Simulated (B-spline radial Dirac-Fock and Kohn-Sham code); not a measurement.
**K-line shifts caused by a second vacancy in Pa²⁺**

System: Pa²⁺, [Rn] 5f2 6d1, inside a Watson sphere of charge -2 and radius 1.8 Å (a model of the Madelung potential; inside it an electron's potential energy is raised by 16.0 eV).

The run's input, task.json:

```json
{"items": [{
  "Z": 91,
  "q": 2,
  "cfg": [[1, 0, 2], [2, 0, 2], [2, 1, 6], [3, 0, 2], [3, 1, 6], [3, 2, 10], [4, 0, 2], [4, 1, 6], [4, 2, 10], [4, 3, 14], [5, 0, 2], [5, 1, 6], [5, 2, 10], [5, 3, 2], [6, 0, 2], [6, 1, 6], [6, 2, 1]],
  "A": 231,
  "rrms": 5.6995,
  "watson": [-2, 1.8],
  "do": ["binding", "quiet", "double"]
}]}
```

Launch: `python xray_run.py task.json out`

These are calculated numbers from a radial finite-basis atomic code; the model is relaxed Dirac-Fock hole states (ΔSCF) with Breit and QED corrections and a finite nucleus. Each two-hole energy is an average over J within one jj subconfiguration, not an observable level; in light atoms, where LS coupling holds, the j-resolved values are not observed lines, and for a K spectator the Kα1 hypersatellite is nearly forbidden. Electron correlation is not included.

Lines without a spectator: Kα2 (K-L2) 92280.5 eV, Kα1 (K-L3) 95863.1 eV, Kβ3 (K-M2) 107582.6 eV, Kβ1 (K-M3) 108413.0 eV. Shifts in eV with one spectator hole (a dash: not computed, or left out as unreliable):

```tsv
spectator hole	Kα2	Kα1	Kβ3	Kβ1
K (1s)	+1374.2	+1541.8	+1798.5	+1838.8
L2 (2p1/2)	+192.8	+278.6	–	+483.2
L3 (2p3/2)	+111.1	+134.9	+304.4	–
M2 (3p1/2)	–	+47.7	+81.4	+97.7
M3 (3p3/2)	+18.67	–	+57.4	+60.4
M4 (3d3/2)	+5.38	+2.82	–	–
M5 (3d5/2)	-1.01	+4.61	–	–
```
